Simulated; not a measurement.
Mn+, configuration [Ar] 3d4 4s1 4d1 (not the ground configuration).

All-electron calculation, non-relativistic Kohn-Sham, LDA (Slater exchange, Perdew-Zunger correlation), spin-polarised, spherical densities, point nucleus; open shells are filled with parallel spins first. Program: a radial shooting solver on a logarithmic mesh with Libxc functionals.

Energy parts (eV):
total: -31230.563
kinetic: 31193.276
electron-nucleus: -73858.853
Hartree: 12767.840
exchange-correlation: -1332.826

Orbitals (lengths in bohr, moments of r in powers of bohr; <r^-3> diverges for s and p1/2; r(max) is where P^2 peaks):
| orbital | occ. | eigenvalue (eV) | <r^-3> | r(max) | <r^2> |
|---|---|---|---|---|---|
| 1s up | 1 | -6377.725 | - | 0.04061 | 0.005100 |
| 1s down | 1 | -6377.649 | - | 0.04061 | 0.005100 |
| 2s up | 1 | -751.0255 | - | 0.2358 | 0.09477 |
| 2s down | 1 | -748.8849 | - | 0.2356 | 0.09444 |
| 2p up | 3 | -647.3301 | 403.0 | 0.1896 | 0.07612 |
| 2p down | 3 | -645.6821 | 404.4 | 0.1894 | 0.07577 |
| 3s up | 1 | -103.7812 | - | 0.7412 | 0.8404 |
| 3s down | 1 | -99.3463 | - | 0.7424 | 0.8468 |
| 3p up | 3 | -74.0316 | 51.37 | 0.7499 | 0.9396 |
| 3p down | 3 | -69.6697 | 50.58 | 0.7519 | 0.9504 |
| 3d up | 4 | -26.0843 | 4.747 | 0.7338 | 1.429 |
| 3d down | 0 | -21.8533 | 4.608 | 0.7420 | 1.505 |
| 4s up | 1 | -16.9572 | - | 2.208 | 7.338 |
| 4s down | 0 | -14.1170 | - | 2.245 | 7.889 |
| 4p up | 0 | -11.3342 | 4.531 | 2.588 | 10.54 |
| 4p down | 0 | -8.8553 | 3.873 | 2.694 | 12.18 |
| 4d up | 1 | -4.7240 | 0.2611 | 4.184 | 27.36 |
| 4d down | 0 | -3.3936 | 0.1526 | 5.041 | 40.12 |
| 5s up | 0 | -5.1988 | - | 5.621 | 40.05 |
| 5s down | 0 | -4.2461 | - | 6.137 | 48.97 |

The highest occupied level is 4d up at -4.724 eV. The configuration is held as typed, so some empty levels lie below it. Virial ratio -V/T = 2.00120. Spin moment in Bohr magnetons: 6. The density falls to 0.001 e/bohr^3 at r = 4.64 bohr. The spin density at the nucleus is 6.336 e/bohr^3 (1s -0.004, 2s -1.529, 3s 0.753, 4s 7.116), a Fermi contact field of 332 T. Summed over all electrons, <r^2> = 48.43 bohr^2, which gives a Langevin (diamagnetic) susceptibility term of -38.4 x 10^-6 cm^3/mol. The electron density at the nucleus is 1.052e+04 e/bohr^3.

Timing: the calculation behind this took 0.18 s of wall time on one thread (processor not recorded).
